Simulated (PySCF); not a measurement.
# Where the electron goes

Species: C₅H₁₂Se.
Geometry (PBE0-D3(BJ)/def2-SVP, Å), atoms numbered from 1 in this order:
```
atom  x, y, z in Å
C1    -2.7425    0.6972    0.3966
C2    -2.2072   -0.6191   -0.1456
C3    -0.7067   -0.8049    0.0193
Se4    0.3131    0.4929   -1.0334
C5     2.0827   -0.1512   -0.5142
C6     3.1704    0.6583   -1.1930
H7    -3.8325    0.7675    0.2639
H8    -2.5278    0.7993    1.4727
H9    -2.2852    1.5609   -0.1103
H10   -2.4696   -0.7233   -1.2127
H11   -2.7059   -1.4585    0.3699
H12   -0.4125   -0.6919    1.0757
H13   -0.4028   -1.8090   -0.3141
H14    2.1506   -1.2151   -0.7901
H15    2.1610   -0.0792    0.5817
H16    4.1658    0.2874   -0.9027
H17    3.0941    0.5932   -2.2893
H18    3.1129    1.7215   -0.9134
```

Computed, not measured: TDDFT wB97X-D/def2-SVPD, vertical, gas phase, core orbitals frozen in the response in PySCF 2.14.0, density-fitted response routines. The wB97X-D/def2-SVPD calculation is non-relativistic and has no spin–orbit coupling, an omission that weighs most on selenium.

Frontier orbitals with the atoms that hold most of them (Löwdin shares over 4%, at most four atoms; ? is withheld):

```tsv
orbital	ε (eV)	atoms
HOMO-3	-11.51	C2 26%, C1 18%, H10 15%, C3 12%
HOMO-2	-10.74	Se4 23%, C5 16%, C2 14%, C3 12%
HOMO-1	-10.10	?
HOMO	-7.73	Se4 72%, C5 10%, C3 9%
LUMO	?	?
LUMO+1	2.06	Se4 73%
LUMO+2	2.33	Se4 37%, C1 8%, C5 6%, C3 6%
```

(1) Which atoms hold the LUMO, and with what shares?

(2) Which atoms hold the HOMO-1, and with what shares?

(3) What is the LUMO energy, and the HOMO–LUMO gap?

Answers

(1) Se4 (bonded to 2 C) 53%; C5 (bonded to C, Se and 2 H) 8%; C3 (bonded to C, Se and 2 H) 8%; C6 (bonded to C and 3 H) 6%. By element: selenium 53%, carbon 22% or more.

(2) Se4 (bonded to 2 C) 51%; C3 (bonded to C, Se and 2 H) 16%; C5 (bonded to C, Se and 2 H) 12%. By element: selenium 51%, carbon 28% or more.

(3) ε(LUMO) = 1.79 eV; the gap is 9.52 eV (0.3500 hartree).

Task: How does S1 compare with the orbital gap of 9.52 eV?

Result: S1 is at 4.67 eV (f = 0.0003), 4.85 eV below the gap, made of HOMO→LUMO (83%), HOMO→LUMO+4 (13%). Without the coupling terms of the response equations the lowest excitation would equal the gap.

Next come S2 at 5.87 eV (f 0.017), HOMO→LUMO+1 (63%), HOMO→LUMO+2 (26%); S3 at 5.89 eV (f 0.042), HOMO→LUMO+2 (62%), HOMO→LUMO+1 (29%); S4 at 6.48 eV (f 0.040), HOMO→LUMO+3 (96%); S5 at 7.05 eV (f 0.027), HOMO→LUMO+4 (31%), HOMO→LUMO+8 (28%), HOMO→LUMO+7 (11%).

One conformer stands for the species.

Cost: the TDDFT wB97X-D/def2-SVPD run behind this (18 atoms in its input) took 1.8 min of wall time on one thread of AMD EPYC, with a peak memory of 1.1 GiB. The host was shared, so the time is rough.
